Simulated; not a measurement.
All-electron atom: Tl4+ in [Xe] 4f14 5d8 6p1 (not the ground configuration).

All-electron calculation, Dirac Kohn-Sham, BLYP, spin-unpolarised, spherical densities, point nucleus; open shells are shared between the two j in proportion to 2j + 1. Program: a radial shooting solver on a logarithmic mesh with Libxc functionals.

Energy parts (eV):
| part | energy |
|---|---|
| total | -551983.88 |
| kinetic | 639949.73 |
| electron-nucleus | -1391097.26 |
| Hartree | 209536.34 |
| exchange-correlation | -10372.69 |

Orbitals (lengths in bohr, moments of r in powers of bohr; r(max) is where P^2 peaks):
orbital      occ.  eigenvalue (eV)   r(max)       <r^4>
1s1/2           2        -85551.65  0.01002   3.753e-07
2s1/2           2        -15262.94  0.05834  0.00005409
2p1/2           2        -14651.26  0.04278  0.00003199
2p3/2           4        -12584.66  0.05039  0.00005092
3s1/2           2        -3682.709   0.1642    0.001958
3p1/2           2        -3407.382   0.1530    0.001701
3p3/2           4        -2947.931   0.1684    0.002394
3d3/2           4        -2494.525   0.1309    0.001575
3d5/2           6        -2396.421   0.1351    0.001745
4s1/2           2        -862.5883   0.3693     0.04327
4p1/2           2        -744.0640   0.3671     0.04584
4p3/2           4        -632.2992   0.3985     0.06371
4d3/2           4        -439.1313   0.3902     0.07437
4d5/2           6        -418.2833   0.3998     0.08205
4f5/2           6        -168.8540   0.3556      0.1319
4f7/2           8        -164.2459   0.3600      0.1394
5s1/2           2        -182.4452   0.8071       1.043
5p1/2           2        -142.3333   0.8474       1.409
5p3/2           4        -121.5165   0.9236       2.023
5d3/2         3.2         -65.5009    1.072       5.196
5d5/2         4.8         -62.9184    1.102       5.831
5f5/2           0         -20.3822    2.330       132.7
5f7/2           0         -20.2966    2.353       136.0
6s1/2           0         -49.6568    1.861       29.81
6p1/2    0.333333         -39.5532    2.087       49.13
6p3/2    0.666667         -36.2745    2.270       66.17
6d3/2           0         -23.5751    3.012       199.7
6d5/2           0         -23.1693    3.076       213.7
7p1/2           0         -18.9700    4.368       651.5

The highest occupied level is 6p3/2 at -36.275 eV. The configuration is held as typed, so some empty levels lie below it. The density falls to 0.001 e/bohr^3 at r = 3.57 bohr. Summed over all electrons, <r^2> = 37.87 bohr^2, which gives a Langevin (diamagnetic) susceptibility term of -30 x 10^-6 cm^3/mol.

The calculation behind this took 0.2 s of wall time on one thread (processor not recorded).
